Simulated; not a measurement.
Reactions of BH5NSb, SMILES `N[BH][SbH2]`.

Gas-phase electronic energies from the program, PBE0-D4/def2-TZVP geometries. CCSD(T)/CBS adds triple-zeta CCSD(T) − MP2 to the extrapolated MP2 energy (def2 sets, frozen cores). This one scheme is used for every species, atoms too. Functionals use def2-TZVPP. B3LYP here is the variant with VWN-RPA as its local correlation; programs differ in this. Open shells (•) are unrestricted, without spin–orbit coupling. Spin–orbit coupling would lower the free atoms: a little for B. def2 core potentials past Kr. For Sb outer-core shells are correlated without core-valence functions, so the limit isn't a true one: a few kJ/mol of doubt a bond, and 10 to 20 or more in all where bonds break to atoms. Each species was taken in one conformer, which may not be the lowest.

```json
{"reaction": "`N[BH][SbH2]` + silanol → `NBO[SiH3]` + stibine", "CCSD(T)/CBS(def2) (kcal/mol)": "?"}
{"reaction": "`N[BH][SbH2]` + H₂S → `NBS` + stibine", "CCSD(T)/CBS(def2) (kcal/mol)": "-13.3"}
{"reaction": "`N[BH][SbH2]` + `NCC([SiH3])S` → `[SiH3][CH](S)[SbH2]` + `NBCN`", "CCSD(T)/CBS(def2) (kcal/mol)": "2.6"}
{"reaction": "`N[BH][SbH2]` → B• + 5 H• + N• + Sb•", "CCSD(T)/CBS(def2) (kcal/mol)": "586.7"}
{"reaction": "`N[BH][SbH2]` + `COCN` → `NC[O][SbH2]` + `CBN`", "CCSD(T)/CBS(def2) (kcal/mol)": "-19.5"}
{"reaction": "`N[BH][SbH2]` + CH₄ → `C[BH][SbH2]` + NH₃", "CCSD(T)/CBS(def2) (kcal/mol)": "32.9"}
{"reaction": "`N[BH][SbH2]` + `BCCl` → `BCBN` + `[Cl][SbH2]`", "CCSD(T)/CBS(def2) (kcal/mol)": "?"}
{"reaction": "`N[BH][SbH2]` + BH₃ → `BBN` + stibine", "CCSD(T)/CBS(def2) (kcal/mol)": "?"}
{"reaction": "`N[BH][SbH2]` + H₂ → `BN` + stibine", "CCSD(T)/CBS(def2) (kcal/mol)": "-2.4"}
{"reaction": "`N[BH][SbH2]` + `C=C=N` → `C=C=[N][SbH2]` + `BN`", "CCSD(T)/CBS(def2) (kcal/mol)": "0.4"}
```

(1) Fill in the missing values. (An estimate is asked.)

Largest T1 diagnostic: 0.015, for `C=C=[N][SbH2]`.

## Answers

(1) Computed: `N[BH][SbH2]` + silanol → `NBO[SiH3]` + stibine: -26.2 kcal/mol; `N[BH][SbH2]` + `BCCl` → `BCBN` + `[Cl][SbH2]`: -32.8 kcal/mol; `N[BH][SbH2]` + BH₃ → `BBN` + stibine: +6.8 kcal/mol.

Wall times of runs on species here (2 to 14 atoms): PBE0-D4/def2-TZVPP single point (24 runs), 0.05 to 4.7 s each on 2 to 4 threads; PBE0-D4/def2-TZVP relaxation (24 runs), 0.15 to 85 s each on 2 to 4 threads; CCSD(T)/def2-TZVPP single point (24 runs), 0.1 s to 7.1 min each on 2 to 4 threads, plus one NVIDIA H100 GPU for 2 of the runs; PBE0-D4/def2-TZVP vibrational analysis (23 runs), 0.15 s to 4.2 min each on 2 to 4 threads. They ran on various AMD EPYC, Arm Neoverse and Intel Xeon processors (where recorded). Some hosts and some GPUs were shared, so the times are rough. The program was a development build.
